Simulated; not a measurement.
Problem. The francium ion Fr74+, configuration [Ne] 3s2 3p1. All-electron calculation, Dirac Kohn-Sham, PBEsol, spin-unpolarised, spherical densities, point nucleus; open shells fill j = l - 1/2 first. Program: a radial shooting solver on a logarithmic mesh with Libxc functionals. Some entries of the table are withheld. Estimate them.

orbital  occ.  eigenvalue (hartree)  r(max) (bohr)  <1/r> (bohr^-1)
1s1/2       2                   (1)       0.008940            111.7
2s1/2       2             -923.1371        0.05242            28.25
2p1/2       2                   (2)        0.03787            28.09
2p3/2       4                   (3)        0.04603            21.65
3s1/2       2             -375.8187            (4)            11.24
3p1/2       1                   (5)         0.1304              (6)
3p3/2       0                   (7)         0.1446              (8)

Solution. 
(1) 1s1/2 eigenvalue (hartree): -3974.429
(2) 2p1/2 eigenvalue (hartree): -901.0741
(3) 2p3/2 eigenvalue (hartree): -791.2671
(4) 3s1/2 r(max) (bohr): 0.1414
(5) 3p1/2 eigenvalue (hartree): -367.9360
(6) 3p1/2 <1/r> (bohr^-1): 11.14
(7) 3p3/2 eigenvalue (hartree): -337.9357
(8) 3p3/2 <1/r> (bohr^-1): 9.361

Cost: the calculation behind this took 0.06 s on one thread (processor not recorded).
